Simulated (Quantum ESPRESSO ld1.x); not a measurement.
The numbers below are computed, except where a source is named.
Fr I, 87 electrons, occupied as [Rn] 7s0.75 7p0.25 (fractional occupations, a model configuration).

Level of theory: scalar-relativistic Kohn-Sham, relativistic LDA (MacDonald-Vosko exchange, VWN5 correlation), spin-unpolarised, spherical densities, point nucleus (ld1.x of Quantum ESPRESSO 7.5).

Energy parts (hartree):
part                      energy
total                 -24192.515
kinetic                27761.938
electron-nucleus      -60750.829
Hartree                 9159.568
exchange-correlation    -363.192

Orbitals (lengths in bohr, moments of r in powers of bohr; r(max) is where P^2 peaks; r(90%) holds 90 % of the orbital's charge):
| orbital | occ. | eigenvalue (hartree) | <r^2> | r(90%) | r(max) | <r^4> |
|---|---|---|---|---|---|---|
| 1s | 2 | -3699.66 | 0.0003079 | 0.0274 | 0.0090 | 2.662e-07 |
| 2s | 2 | -677.442 | 0.004633 | 0.0973 | 0.053 | 0.00003741 |
| 2p | 6 | -573.457 | 0.004030 | 0.0937 | 0.044 | 0.00003232 |
| 3s | 2 | -167.229 | 0.02968 | 0.236 | 0.149 | 0.001327 |
| 3p | 6 | -137.886 | 0.03119 | 0.245 | 0.150 | 0.001522 |
| 3d | 10 | -110.200 | 0.02583 | 0.230 | 0.123 | 0.001165 |
| 4s | 2 | -40.4470 | 0.1392 | 0.503 | 0.334 | 0.02780 |
| 4p | 6 | -30.8274 | 0.1606 | 0.544 | 0.353 | 0.03779 |
| 4d | 10 | -20.3952 | 0.1770 | 0.581 | 0.356 | 0.04868 |
| 4f | 14 | -9.02023 | 0.1864 | 0.622 | 0.313 | 0.06422 |
| 5s | 2 | -8.13398 | 0.6307 | 1.06 | 0.708 | 0.5632 |
| 5p | 6 | -5.27811 | 0.8095 | 1.21 | 0.785 | 0.9501 |
| 5d | 10 | -2.13855 | 1.224 | 1.52 | 0.907 | 2.350 |
| 6s | 2 | -1.06495 | 3.480 | 2.53 | 1.57 | 17.88 |
| 6p | 6 | -0.46729 | 5.796 | 3.32 | 1.94 | 53.06 |
| 7s | 0.75 | -0.09348 | 32.90 | 8.00 | 4.49 | 1736 |
| 7p | 0.25 | -0.03173 | 78.59 | 12.4 | 6.92 | 10050 |
| 6d | 0 | -0.02037 | 52.77 | 10.9 | 4.08 | 6251 |

The highest occupied level is 7p at -0.863 eV. Summed over all electrons, <r^2> = 110.6 bohr^2, which gives a Langevin (diamagnetic) susceptibility term of -87.6 x 10^-6 cm^3/mol.

The run behind this took 1.7 s on one thread (processor not recorded).
